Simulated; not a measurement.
Program: an electronic-structure code.

The input (input.yaml):

```yaml
crystal:
  periodic: [false, false, false]
  atoms:
    - { symbol: "N", position_ang: [-1.277523, 1.162528, 0.798023] }
    - { symbol: C, position_ang: [-0.842068, 0.075794, 0.029568] }
    - { symbol: "N", position_ang: [0.305283, -0.588453, 0.586685] }
    - { symbol: Si, position_ang: [1.486137, -0.765559, -0.682383] }
    - { symbol: Se, position_ang: [0.009723, 0.460521, -1.909557] }
    - { symbol: H, position_ang: [-2.137246, 1.594, 0.466239] }
    - { symbol: H, position_ang: [-0.552668, 1.861687, 0.952244] }
    - { symbol: H, position_ang: [-1.700976, -0.57136, -0.215504] }
    - { symbol: H, position_ang: [0.218208, -0.948444, 1.533329] }
    - { symbol: H, position_ang: [2.826641, -0.174774, -0.384091] }
    - { symbol: H, position_ang: [1.729889, -2.16304, -1.153953] }
basis:
  gaussian: { orbitals: def2-SVP }
hamiltonian:
  xc: b3lyp
neb:
  order_check: false
  images: 9
  f_tol: 0.05
  max_iterations: 8
  spring: 50.0
  final_atoms:
    - { symbol: "N", position_ang: [-1.277523, 1.162528, 0.798023] }
    - { symbol: C, position_ang: [-0.842068, 0.075794, 0.029568] }
    - { symbol: "N", position_ang: [0.305283, -0.588453, 0.586685] }
    - { symbol: Si, position_ang: [1.486137, -0.765559, -0.682383] }
    - { symbol: Se, position_ang: [0.009723, 0.460521, -1.909557] }
    - { symbol: H, position_ang: [-2.137246, 1.594, 0.466239] }
    - { symbol: H, position_ang: [-0.552668, 1.861687, 0.952244] }
    - { symbol: H, position_ang: [-1.700976, -0.57136, -0.215504] }
    - { symbol: H, position_ang: [0.218208, -0.948444, 1.533329] }
    - { symbol: H, position_ang: [2.826641, -0.174774, -0.384091] }
    - { symbol: H, position_ang: [1.729889, -2.16304, -1.153953] }
  initial_path: idpp
```

Launched with:

```bash
$ dft run input.yaml --threads 2 --pin off --max-ram 3072MiB --backend cpu --events-out ev --progress --plain --runs-dir out
```

Q: What happens when this is run?

A: The input was rejected before any iteration.

```
Error: invalid value for `neb.final_atoms`: is identical to crystal.atoms — the two endpoints must differ for a path to exist
```

Timing: the B3LYP/def2-SVP path search behind this (11 atoms in its input) lasted 0.03 s of wall time on 2 threads of Arm Neoverse V1. The host was shared, and the program was a development build.
